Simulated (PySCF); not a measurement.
**NMR parameters of Ti(C5H4Me)I3**

Ti(C5H4Me)I3, C6H7I3Ti, point group C1.

Geometry:
| atom | x (Å) | y (Å) | z (Å) |
| --- | --- | --- | --- |
| Ti1 | -0.361 | -0.412 | -1.339 |
| C2 | 0.397 | 0.487 | 0.687 |
| C3 | 1.314 | 1.663 | 0.730 |
| C4 | -1.024 | 0.522 | 0.697 |
| C5 | -1.509 | -0.803 | 0.641 |
| C6 | -0.390 | -1.676 | 0.613 |
| C7 | 0.778 | -0.883 | 0.649 |
| H8 | 2.281 | 1.428 | 0.265 |
| H9 | 1.499 | 1.958 | 1.776 |
| H10 | 0.877 | 2.525 | 0.206 |
| H11 | -1.635 | 1.422 | 0.722 |
| H12 | -2.554 | -1.102 | 0.588 |
| H13 | -0.428 | -2.761 | 0.541 |
| H14 | 1.801 | -1.252 | 0.626 |
| I15 | 1.961 | -0.627 | -2.466 |
| I16 | -1.290 | 1.771 | -2.376 |
| I17 | -1.745 | -2.259 | -2.500 |

GIAO calculations in PySCF 2.14 on the PBE0-D3(BJ)/def2-SVP structure: isolated species, scalar relativity only through the core potential, equivalent atoms averaged; basis pcSseg-1 (pcSseg-2 on Ti, def2-TZVP on I).

Task: Give the isotropic shieldings (ppm) with B3LYP, PBE, PBE0.

Result: 
```csv
atoms,environment,B3LYP,PBE,PBE0
Ti1,"Ti bonded to 5 C, 3 I",-1370,-1231,-1263
C2,"carbon bonded to 3 C, Ti",35.8,40.8,42.6
C5/C6,"carbon bonded to 2 C, Ti, H",54.1,58.6,60.0
C4/C7,"carbon bonded to 2 C, Ti, H",55.0,59.6,60.7
C3,"carbon bonded to C, 3 H",157.0,156.5,162.5
H11/H14,"hydrogen on a carbon bonded to 2 C, Ti",24.34,24.27,24.07
H12/H13,"hydrogen on a carbon bonded to 2 C, Ti",24.71,24.57,24.46
H8/H9/H10,hydrogen on a carbon bonded to C,29.07,28.85,28.93
HOMO–LUMO gap (eV),–,3.47,2.12,3.88
```

Task: And the chemical shifts, against references computed in the same way?

Result: 
```json
{"atoms": "Ti1", "nucleus, reference": "49Ti, TiCl4", "B3LYP": "369", "PBE": "244", "PBE0": "323"}
{"atoms": "C2", "nucleus, reference": "13C, TMS", "B3LYP": "143.5", "PBE": "139.3", "PBE0": "141.8"}
{"atoms": "C5/C6", "nucleus, reference": "13C, TMS", "B3LYP": "125.1", "PBE": "121.4", "PBE0": "124.4"}
{"atoms": "C4/C7", "nucleus, reference": "13C, TMS", "B3LYP": "124.2", "PBE": "120.5", "PBE0": "123.7"}
{"atoms": "C3", "nucleus, reference": "13C, TMS", "B3LYP": "22.2", "PBE": "23.5", "PBE0": "21.9"}
{"atoms": "H11/H14", "nucleus, reference": "1H, TMS", "B3LYP": "7.04", "PBE": "6.92", "PBE0": "7.20"}
{"atoms": "H12/H13", "nucleus, reference": "1H, TMS", "B3LYP": "6.67", "PBE": "6.63", "PBE0": "6.80"}
{"atoms": "H8/H9/H10", "nucleus, reference": "1H, TMS", "B3LYP": "2.32", "PBE": "2.35", "PBE0": "2.34"}
```

Task: Which part of the shielding of Ti1 depends on the functional?

Result: Diamagnetic: B3LYP 1603, PBE 1604, PBE0 1603 ppm; paramagnetic: B3LYP -2973, PBE -2835, PBE0 -2866 ppm. The diamagnetic part, set mainly by inner electrons, hardly moves; the paramagnetic part goes with low-lying magnetically allowed excitations and carries the spread.

I is described by an effective core potential, so it has no shielding of its own here; spin–orbit effects on the atoms bonded to it, which can be large, are absent, and the values of these neighbours are rough.

Time and hardware: 3 timed runs behind this (inputs of 17 atoms) took 60 s to 2.9 min of wall time each, on 2 threads of AMD EPYC 9R45. The hosts were shared with other jobs, which can slow a run.
